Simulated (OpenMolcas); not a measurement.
# At²⁺: effect of the basis set

```
Program             : OpenMolcas
Method              : SS-CASPT2, IPEA 0.25 Eh, imaginary shift 0.1 Eh (closed shells correlated: 5d 6s)
Active space        : 3 electrons in 3 orbitals (6p)
State averaging     : 2S+1 = 4 odd, 1 root; 2S+1 = 2 odd, 8 roots
Spin-orbit coupling : RASSI with atomic mean-field integrals over the reference wave functions, term energies averaged over their components
```

A. ANO-R1 [7s6p4d2f], X2C, finite nucleus; CASPT2 step of the order of 0.8 core-seconds
B. ANO-RCC-VDZP [7s6p4d2f1g], DKH2, point nucleus; CASPT2 step of the order of 1 core-seconds
C. ANO-R2 [8s7p5d3f1g], X2C, finite nucleus; CASPT2 step about 3 core-seconds
D. ANO-RCC-VTZP [8s7p5d3f2g], DKH2, point nucleus; CASPT2 step roughly 3 core-seconds
E. ANO-RCC-VQZP [9s8p6d4f3g], DKH2, point nucleus; CASPT2 step of the order of 4 core-seconds
F. ANO-R3 [9s8p6d3f3g2h], X2C, finite nucleus; CASPT2 step of the order of 6 core-seconds

Energies in cm-1 above 6s2 6p3 4S* 3/2.

```tsv
Level	A	B	C	D	E	F
6s2 6p3 4S* 3/2 [51 %]	0.0	0.0	0.0	0.0	0.0	0.0
6s2 6p3 2D* 3/2 [56 %]	21830	22490	20060	20120	19930	20290
6s2 6p3 2D* 5/2	28820	29270	26690	26260	26020	26780
6s2 6p3 2P* 1/2	38600	38690	36250	35920	35610	36120
6s2 6p3 2P* 3/2 [62 %]	59440	60580	55380	55510	55040	55700
```

Among A to F the level of the table that moves most is 6s2 6p3 2P* 3/2 [62 %], by 5500 cm-1 (lowest in E, highest in B). Moves below CASPT2's spread within the term are not significant.

CASPT2 breaks the degeneracy within a term, and the mean is taken; among the terms shown or strongly mixed into the levels shown the widest spread is 190 cm-1 (6s2 6p3 2D*, D). Spin-orbit splittings of 6p shells tend to come out small when the coupling is added on scalar orbitals. With the s shell closed, the reference lacks s² → p² mixing. Levels of configurations outside the active space are missing.

A share in square brackets marks a mixed level and gives the weight of the term that names it, the lowest over the columns. * marks odd parity.
